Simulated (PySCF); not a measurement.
# Assignment exercise: C5H5F3Si

Atoms are numbered as in `[F:1][C:2]([F:3])([F:4])[C:5]1=[CH:6][SiH2:7][CH:8]=[CH:9]1`. Hydrogens are named by the atom that carries them.

[PySCF: GFN2-xTB structure; shielding tensors at PBE0/pcSseg-1 (GIAO); relativity neglected; equivalent nuclei averaged; single conformer; no solvent]

δ = σ(ref) − σ, references computed at the same level: ¹³C (σref 186.93), ¹H (σref 31.72) vs TMS.

(1) Assign these signals to the numbered atoms. ¹³C{¹H} NMR (computed): δ 157.1 (C), 153.8 (CH), 138.2 (CH), 137.4 (CH), 131.7 (C).

(2) Assign these signals to the numbered atoms. ¹H NMR (500 MHz, computed): δ 7.45 (m, 1H), 6.85 (m, 1H), 6.46 (m, 1H), 4.74 (m, 2H).

Answers

(1) 
```tsv
δ (ppm)	atoms	environment	reason
157.1	C5	fully substituted alkene carbon	an sp2 carbon of a C=C bond
153.8	C9	alkene CH	an sp2 carbon of a C=C bond
138.2	C6	alkene CH	–
137.4	C8	alkene CH	–
131.7	C2	CF3 carbon	3 electronegative neighbours deshield it
```

C6 and C8 lie closer than the usual error of such a calculation, so a measured spectrum could show them in the other order.

(2) 
```tsv
δ (ppm)	atoms	environment	reason
7.45	H(C9)	hydrogen on an alkene CH	attached to an sp2 carbon and in the plane of the double bond
6.85	H(C6)	hydrogen on an alkene CH	–
6.46	H(C8)	hydrogen on an alkene CH	–
4.74	H(Si7)	hydrogen on a silicon bonded to 2 C, in a 5-membered ring	–
```

Splittings by ¹⁹F in the carbon and heteronuclear signals aren't shown, as no couplings were computed. Shifts are as computed. Against solution values, carbons near 30 ppm lie about +3 ppm off and those near 130 ppm about +5 ppm. Of 1211 compounds with measured shifts, 218 miss one by over three times the rms of a fit or turn the order of signals round; such compounds aren't used in these exercises. No couplings were computed; multiplicities are counted from neighbouring protons, with m where these are inequivalent, close in shift, in a saturated or five-membered ring or joined by F or P, and br s for small geminal =CH2 splittings.

Time and hardware: the PBE0/pcSseg-1 NMR shielding run behind this (14 atoms in its input) needed 85 s of wall time on one thread of AMD EPYC, with a peak memory of 0.88 GiB. The host was shared with other jobs, which can slow a run.
